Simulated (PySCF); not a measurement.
Broadened absorption spectrum of Ge(vinyl)Me3

Ge(vinyl)Me3, C₅H₁₂Ge.
SMILES: `C=[CH][Ge]([CH3])([CH3])[CH3]`

Method: TDDFT PBE0/def2-SVPD, vertical, gas phase, core orbitals frozen in the response in PySCF. One conformer (not necessarily the lowest) at the PBE0-D3(BJ)/def2-SVP geometry, without solvent, vibrations or thermal averaging. Relativistic effects, spin–orbit coupling among them, are left out although an element past zinc is present.

Computed states:

| state | E (eV) | f |
| --- | --- | --- |
| S1 | 6.26 | 0.0047 |
| S2 | 6.68 | 0.185 |
| S3 | 6.93 | 0.0038 |
| S4 | 7.01 | 0.083 |
| S5 | 7.54 | 0.055 |
| S6 | 7.62 | 0.0060 |
| S7 | 7.66 | 0.153 |
| S8 | 7.70 | 0.031 |
| S9 | 7.79 | 0.0012 |
| S10 | 8.08 | 0.028 |
| S11 | 8.18 | 0.025 |
| S12 | 8.25 | 0.017 |
| S13 | 8.43 | 0.038 |
| S14 | 8.46 | 0.011 |
| S15 | 8.49 | 0.019 |

Each state is given a Gaussian of 0.3 eV full width at half maximum, with ε(max) = 2.175×10⁸ f / Δν̃ (Δν̃ the width in cm⁻¹). The cross-section is σ = 3.8235×10⁻²¹ ε cm², given in Mb (10⁻¹⁸ cm²). The width is an assumption, not a result. The curve ends short of the highest state used, and states not computed would add to its high-energy end.

Question: What does the envelope look like, and where are its maxima?

Answer: 
(λ (nm), σ (Mb)): (157.0, 17.13), (158.6, 34.97), (160.3, 62.35), (161.9, 77.90), (163.5, 71.85), (165.1, 50.29), (166.7, 27.46), (168.3, 12.33), (169.9, 6.26), (171.5, 7.58), (173.1, 14.29), (174.7, 23.29), (176.3, 30.24), (178.0, 33.11), (179.6, 34.86), (181.2, 40.98), (182.8, 52.19), (184.4, 62.50), (186.0, 64.29), (187.6, 55.16), (189.2, 39.38), (190.8, 23.65), (192.4, 12.28), (194.0, 5.94), (195.6, 3.15), (197.3, 2.11), (198.9, 1.71), (200.5, 1.36), (202.1, 0.98), (203.7, 0.63), (205.3, 0.35), (206.9, 0.17), (208.5, 0.08), (210.1, 0.03), (211.7, 0.01), (213.3, 0.00)

Maxima: 185 nm (6.68 eV), ε about 17000, made up of S2 (98%); 162 nm (7.64 eV), ε about 21000, made up of S5 (18%), S7 (67%) and S8 (13%) (ε in L mol⁻¹ cm⁻¹; maxima over ε = 5, shares over 10%).

Question: Coming from long wavelengths, where does ε first pass 100 L mol⁻¹ cm⁻¹?

Answer: At about 205 nm (6.05 eV), 0.22 eV below S1.

Question: On this curve, what absorbance would a 10⁻³ mol/L sample give at 193 nm over a 1 cm path?

Answer: 193 nm is 6.424 eV, where ε is about 2500 L mol⁻¹ cm⁻¹, so A = ε c l ≈ 2.5 (Beer–Lambert, with the gas-phase spectrum and the assumed width).

Question: What would ε be at 7.64 eV, the highest of these maxima, with half the width (0.15 eV)?

Answer: About 34600 L mol⁻¹ cm⁻¹ against 20500, a factor of about 1.7; a lone state at its own centre would give exactly 2.

Cost: the TDDFT PBE0/def2-SVPD run behind this (18 atoms in its input) took 1.8 min on one thread of Arm Neoverse N1, with a peak memory of 0.99 GiB. The host was shared, so the time is rough.
